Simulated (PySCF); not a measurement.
Task: Write Cartesian coordinates for mer-W(N2)3(CO)3 (`N#[N]->[W](<-[C-]#[O+])(<-[C-]#[O+])(<-[C-]#[O+])(<-[N]#N)<-[N]#N`) as optimised with PBE0-D3(BJ)/def2-SVP. (Singlet state.)

Result: 
```xyz
13
C3N6O3W angstrom
W     -0.010   -0.004    0.001
N      0.011   -0.015    2.075
N      0.030   -0.021    3.187
N      0.044    0.007   -2.072
N      0.080    0.013   -3.183
N      2.126    0.000    0.020
N      3.235    0.002    0.030
C     -2.022   -0.007   -0.017
O     -3.170   -0.008   -0.029
C     -0.050    2.061    0.012
O     -0.104    3.204    0.018
C     -0.044   -2.070   -0.008
O     -0.095   -3.213   -0.014
```

Any rigid rotation of these coordinates is as good. Atoms count from 1 in this order. W1 (tungsten bonded to 3 C and 3 N) is octahedral (the three widest angles are 179.9°, 178.0° and 177.9°, the others run from 88.9° to 91.1°). The 3 C–W bonds span 2.011 Å (W1–C8) to 2.065 Å (W1–C12), a spread of 0.054 Å. All 3 N–N bonds measure 1.109 to 1.112 Å. The 3 N–W bonds span 2.074 Å (W1–N4) to 2.137 Å (W1–N6), a spread of 0.063 Å.

Bonds between heavy atoms (Å): W1–N2 2.074, W1–N4 2.074, W1–N6 2.137, W1–C8 2.011, W1–C10 2.065, W1–C12 2.065, N2–N3 1.112, N4–N5 1.112, N6–N7 1.109, C8–O9 1.149, C10–O11 1.144, C12–O13 1.144.

Theory: PySCF, PBE0-D3(BJ)/def2-SVP geometry optimisation, gas phase, def2 core potentials past Kr.

Point group: C2v (every atom within 0.08 Å of its image). No frequency check.

The run took 4.1 min on one thread, Intel Xeon Platinum 8488C (x86_64), no GPU, shared host with 96 logical CPUs at a one-minute load of 35, and the process peaked at 1.0 GiB of memory. These figures are those of the optimisation.
